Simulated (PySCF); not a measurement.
Correlation energy of U²⁺ (uranium, charge +2)

[Rn] 5f3 7s1, 7s spin antiparallel (an excited configuration). Calculation: PySCF 2.14, in cc-pVDZ-X2C (9s8p6d4f1g, 100 functions); the spin-free X2C one-electron Hamiltonian (Gaussian nucleus). Frozen: [Kr] 4d10 4f14; 30 electrons correlated.

MP2 pair energies summed by pair of shells (mhartree):

```csv
pair,energy,share (%)
5d-5d,-160.81,22.6
5d-6p,-120.02,16.9
6p-6p,-102.54,14.4
5f-6p,-82.43,11.6
5d-5f,-63.39,8.9
5d-6s,-28.65,4.0
5p-5d,-27.44,3.9
6s-6p,-27.22,3.8
6p-7s,-21.44,3.0
5f-5f,-11.07,1.6
5f-6s,-11.06,1.6
5p-5p,-9.57,1.3
5f-7s,-7.78,1.1
5p-6p,-6.84,1.0
5p-5f,-5.62,0.8
5d-7s,-5.53,0.8
5s-5d,-4.55,0.6
5p-6s,-4.39,0.6
6s-6s,-4.33,0.6
5s-5p,-2.29,0.3
6s-7s,-1.04,0.1
5s-6p,-0.70,0.1
5s-5f,-0.63,0.1
5s-5s,-0.56,0.1
5s-6s,-0.23,0.0
5p-7s,-0.23,0.0
5s-7s,-0.01,0.0
```

Total MP2 correlation energy: -710.37 mhartree.

Same-spin part -265.61 and opposite-spin part -444.76 mhartree; SCS-MP2 scales them by 1/3 and 6/5 to -622.25 mhartree.

The reference is one real determinant that mixes LS terms of this configuration.

This basis was not built for core-valence correlation, so the inner-shell part is incomplete.
